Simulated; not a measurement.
Computed with HSE06/cc-pVTZ // PBE0-D3(BJ)/def2-TZVP.

Input:
```yaml
crystal:
  periodic: [false, false, false]
  atoms:
    - { symbol: C, position_ang: [-1.939706, -0.511624, 0.184647] }
    - { symbol: C, position_ang: [-1.145337, 0.359464, -0.529705] }
    - { symbol: C, position_ang: [0.208012, 0.469502, -0.417699] }
    - { symbol: Si, position_ang: [1.897011, 0.160656, 0.147745] }
    - { symbol: H, position_ang: [-3.011496, -0.536168, 0.034738] }
    - { symbol: H, position_ang: [-1.510796, -1.191136, 0.910965] }
    - { symbol: H, position_ang: [-1.644387, 1.017207, -1.245994] }
    - { symbol: H, position_ang: [1.947204, -0.955552, 1.135987] }
    - { symbol: H, position_ang: [2.756446, -0.197219, -1.011134] }
    - { symbol: H, position_ang: [2.443048, 1.384873, 0.79045] }
basis:
  gaussian: { orbitals: cc-pVTZ }
hamiltonian:
  xc: hse06
magnetization:
  spin_polarized: true
  initial_magnetization: 2
```

Output:

```
WARN dft: RAYON_NUM_THREADS=2 ignored (pool sized by the plan → 2); use --threads N
Functional definition: HSE06
1163 factors; their error is unknown
111 factors; integrals over basis functions are off by at most 1.4e-6 eV
mean field evaluation 1: about -11070.5336 eV, gradient 3.3e1 eV
mean field evaluation 2: about -11067.1556 eV, gradient 4.0e1 eV
mean field evaluation 4: about -11076.2600 eV, gradient 3.9e0 eV
mean field evaluation 8: about -11076.3528 eV, gradient 2.3e-1 eV
mean field evaluation 16: about -11076.3814 eV, gradient 1.6e-4 eV
mean field -11076.38135300 eV, -407.0495068818 hartree, gradient 6.8e-5 eV, S^2 2.048824; 0 other end points of the search recorded, 0 dependent functions left out
reference -11076.38139428 eV, -407.0495083988 hartree; 20, 18 occupied and 188, 190 virtual orbitals, 1163 factors
Total energy: -11076.38139428 eV, -407.0495083988 hartree
```
